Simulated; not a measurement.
Cm4+, 92 electrons, occupied as [Rn] 5f6 (the NIST ground configuration).

Calculated with a radial shooting solver on a logarithmic mesh with Libxc functionals: Dirac Kohn-Sham, B86b exchange with PBE correlation, spin-unpolarised, spherical densities, point nucleus; open shells are shared between the two j in proportion to 2j + 1.

Energy parts (Ry):
total: -62730.9334
kinetic: 79010.5375
electron-nucleus: -163642.4558
Hartree: 22939.3006
exchange-correlation: -1038.3157

Orbitals (lengths in bohr, moments of r in powers of bohr; <r^-3> diverges for s and p1/2; r(90%) holds 90 % of the orbital's charge):
| orbital | occ. | eigenvalue (Ry) | <r^2> | <r^-3> | r(90%) | <1/r> | small-component weight |
|---|---|---|---|---|---|---|---|
| 1s1/2 | 2 | -9458.757 | 0.0002309 | - | 0.0238 | 133.4 | 1.41e-01 |
| 2s1/2 | 2 | -1798.133 | 0.003379 | - | 0.0839 | 34.02 | 3.36e-02 |
| 2p1/2 | 2 | -1735.544 | 0.002308 | - | 0.0724 | 33.86 | 3.37e-02 |
| 2p3/2 | 4 | -1386.775 | 0.003469 | 41290 | 0.0868 | 23.94 | 2.79e-02 |
| 3s1/2 | 2 | -462.5074 | 0.02190 | - | 0.204 | 12.30 | 1.16e-02 |
| 3p1/2 | 2 | -434.2037 | 0.01961 | - | 0.196 | 12.18 | 1.15e-02 |
| 3p3/2 | 4 | -352.9295 | 0.02568 | 10440 | 0.223 | 9.547 | 9.85e-03 |
| 3d3/2 | 4 | -309.1785 | 0.01916 | 1865 | 0.199 | 9.450 | 9.74e-03 |
| 3d5/2 | 6 | -293.1225 | 0.02076 | 1399 | 0.206 | 8.946 | 9.33e-03 |
| 4s1/2 | 2 | -123.1979 | 0.1007 | - | 0.427 | 5.272 | 4.28e-03 |
| 4p1/2 | 2 | -110.3128 | 0.09994 | - | 0.429 | 5.152 | 4.17e-03 |
| 4p3/2 | 4 | -88.66787 | 0.1265 | 2820 | 0.482 | 4.251 | 3.52e-03 |
| 4d3/2 | 4 | -68.48842 | 0.1244 | 477.4 | 0.486 | 4.075 | 3.30e-03 |
| 4d5/2 | 6 | -64.57225 | 0.1327 | 347.8 | 0.502 | 3.898 | 3.15e-03 |
| 4f5/2 | 6 | -38.00858 | 0.1232 | 88.20 | 0.501 | 3.647 | 2.81e-03 |
| 4f7/2 | 8 | -36.95110 | 0.1271 | 82.07 | 0.509 | 3.581 | 2.75e-03 |
| 5s1/2 | 2 | -30.38470 | 0.4205 | - | 0.865 | 2.370 | 1.43e-03 |
| 5p1/2 | 2 | -25.22758 | 0.4525 | - | 0.902 | 2.255 | 1.33e-03 |
| 5p3/2 | 4 | -19.83054 | 0.5719 | 700.6 | 1.01 | 1.917 | 1.10e-03 |
| 5d3/2 | 4 | -12.31885 | 0.7033 | 100.5 | 1.14 | 1.700 | 8.98e-04 |
| 5d5/2 | 6 | -11.50988 | 0.7525 | 72.10 | 1.18 | 1.632 | 8.47e-04 |
| 6s1/2 | 2 | -6.94251 | 1.953 | - | 1.87 | 1.015 | 3.67e-04 |
| 6p1/2 | 2 | -5.36964 | 2.369 | - | 2.08 | 0.9119 | 3.02e-04 |
| 6p3/2 | 4 | -4.40836 | 3.087 | 120.9 | 2.37 | 0.7770 | 2.33e-04 |
| 5f5/2 | 2.57143 | -3.43079 | 1.537 | 9.840 | 1.78 | 1.155 | 4.54e-04 |
| 5f7/2 | 3.42857 | -3.31828 | 1.609 | 8.964 | 1.82 | 1.128 | 4.36e-04 |
| 6d3/2 | 0 | -2.56703 | 5.267 | 11.64 | 3.15 | 0.5857 | 1.35e-04 |
| 6d5/2 | 0 | -2.47420 | 5.631 | 8.305 | 3.25 | 0.5642 | 1.27e-04 |
| 7s1/2 | 0 | -2.37624 | 9.091 | - | 4.01 | 0.4487 | 8.95e-05 |
| 7p1/2 | 0 | -1.94464 | 11.51 | - | 4.52 | 0.3981 | 7.31e-05 |
| 7p3/2 | 0 | -1.73700 | 14.04 | 27.75 | 4.97 | 0.3587 | 6.28e-05 |

The highest occupied level is 5f7/2 at -45.147 eV. The density falls to 0.001 e/bohr^3 at r = 3.30 bohr. For comparison, the ionisation energy in NIST's Atomic Spectra Database is 51 eV (theoretical). In exact Kohn-Sham theory the highest level is minus the ionisation energy, but local and semilocal functionals leave it too shallow, through self-interaction and a potential that decays too fast; potentials with the right tail come closer.

Run on one thread of a shared host, so times are rough (Arm Neoverse N1): 0.33 s of CPU time, 0.33 s wall, 15 iterations on 2554 mesh points.

Beside tabulated values, note that spin-unpolarised runs miss the spin-polarisation part of the exchange energy of open shells.
